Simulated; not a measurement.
A set of 12 reactions (isomerisation), with CCSD(T)/CBS values in kJ/mol:

```
                                                                           reaction      ΔE
                                                               `NC1C=C1` → `C=C=NC`  -104.7
                                                              `NC1C=C1` → `CC1=CN1`    63.8
`[SiH2]1[GeH2][SiH2][GeH2][GeH2][GeH2]1` → `[SiH2]1[SiH2][GeH2][GeH2][GeH2][GeH2]1`     0.7
                                                      `C/C=C/C(C)C` → `C=C(C)C(C)C`    -2.5
                                                            `FB1NCO1` → `OC1(F)BN1`   357.9
                                       `[AlH2][CH]1N[SiH2]1` → `[AlH2][N]1C[SiH2]1`  -104.6
                                                  `FC(F)CCC(F)F` → `CC(F)(F)C(F)CF`    28.4
                                               `C=C(F)[SiH](O)O` → `CC(=O)O[SiH2]F`  -110.4
                                                           `CCN=C=CO` → `O=C1CCCN1`  -243.1
                                                        `C/C=C/C(C)C` → `C=C(CC)CC`     2.6
                                     `C[SiH](O)[Si](O)(O)O` → `CO[Si](O)(O)O[SiH3]`   -50.8
                                                        `COCS[SiH3]` → `CO[SiH2]SC`  -165.6
```

Computed with an electronic-structure code on PBE0-D4/def2-TZVP structures; ΔE is electronic, products minus reactants. CCSD(T)/CBS adds triple-zeta CCSD(T) − MP2 to the extrapolated MP2 energy (def2 sets, frozen cores). Double bonds are as drawn, so ΔE can hold a change between cis and trans. Functionals use def2-TZVPP. B3LYP here is the variant with VWN-RPA as its local correlation; programs differ in this. For Ge outer-core shells are correlated without core-valence functions, which leaves a few kJ/mol of doubt a bond. Scalar relativity is left out up to krypton. Each species was taken in one conformer, which may not be the lowest.

(1) Give the mean, mean absolute and largest difference (level minus CCSD(T)/CBS, kJ/mol) for: PBE-D4, r2SCAN-D4, B3LYP-D4, ωB97X-V, ωB97M-V, PBE, r2SCAN, B3LYP, HF/def2-TZVPP, MP2/def2-TZVPP, SCS-MP2/def2-TZVPP, CCSD/def2-TZVPP, HF/def2-QZVPP, MP2/def2-QZVPP. (Estimate.)

The largest T1 diagnostic in the set is 0.014, for `CC(=O)O[SiH2]F` (customary mark 0.02).

CCSD(T)/CBS is a level of theory with its own doubt, and the functionals carry their triple-zeta basis error, so these figures describe this set and don't rank the functionals.

## Answers

(1) The program gave:
```json
{"level": "PBE-D4", "mean": "1.4", "mean absolute": "9.9", "largest": "31.2"}
{"level": "r2SCAN-D4", "mean": "-2.2", "mean absolute": "5.0", "largest": "-17.4"}
{"level": "B3LYP-D4", "mean": "-2.8", "mean absolute": "6.0", "largest": "-26.6"}
{"level": "ωB97X-V", "mean": "-3.6", "mean absolute": "5.1", "largest": "-18.2"}
{"level": "ωB97M-V", "mean": "-2.0", "mean absolute": "2.9", "largest": "-10.1"}
{"level": "PBE", "mean": "1.9", "mean absolute": "10.8", "largest": "30.8"}
{"level": "r2SCAN", "mean": "-2.0", "mean absolute": "5.1", "largest": "-17.5"}
{"level": "B3LYP", "mean": "-2.1", "mean absolute": "7.6", "largest": "-28.4"}
{"level": "HF/def2-TZVPP", "mean": "-8.1", "mean absolute": "14.5", "largest": "-50.9"}
{"level": "MP2/def2-TZVPP", "mean": "-1.6", "mean absolute": "4.0", "largest": "-10.7"}
{"level": "SCS-MP2/def2-TZVPP", "mean": "-3.0", "mean absolute": "4.8", "largest": "-14.8"}
{"level": "CCSD/def2-TZVPP", "mean": "-1.9", "mean absolute": "3.8", "largest": "-11.9"}
{"level": "HF/def2-QZVPP", "mean": "-8.5", "mean absolute": "15.0", "largest": "-54.0"}
{"level": "MP2/def2-QZVPP", "mean": "-0.9", "mean absolute": "3.9", "largest": "-10.6"}
```

Wall-clock times of runs on species here (8 to 18 atoms): PBE-D4/def2-TZVPP single point (22 runs), 1.1 to 17 s each on 2 to 6 threads, plus one NVIDIA H100 GPU for 10 of the runs; B3LYP-D4/def2-TZVPP single point (22 runs), 1.6 to 19 s each on 2 to 6 threads, plus one NVIDIA H100 GPU for 10 of the runs; wB97X-V/def2-TZVPP single point (22 runs), 2.5 to 23 s each on 2 to 6 threads, plus one NVIDIA H100 GPU for 10 of the runs; wB97M-V/def2-TZVPP single point (22 runs), 3.7 to 26 s each on 2 to 6 threads, plus one NVIDIA H100 GPU for 10 of the runs; PBE0-D4/def2-TZVP relaxation (22 runs), 9.5 s to 2.6 min each on 2 to 6 threads, plus one NVIDIA H100 GPU for 10 of the runs; PBE0-D4/def2-TZVP vibrational analysis (13 runs), 42 s to 4.9 min each on 2 to 4 threads, plus one NVIDIA H100 GPU for 3 of the runs. They ran on various AMD EPYC, Arm Neoverse and Intel Xeon processors (where recorded). Some hosts and some GPUs were shared with other jobs. The program was a development build.
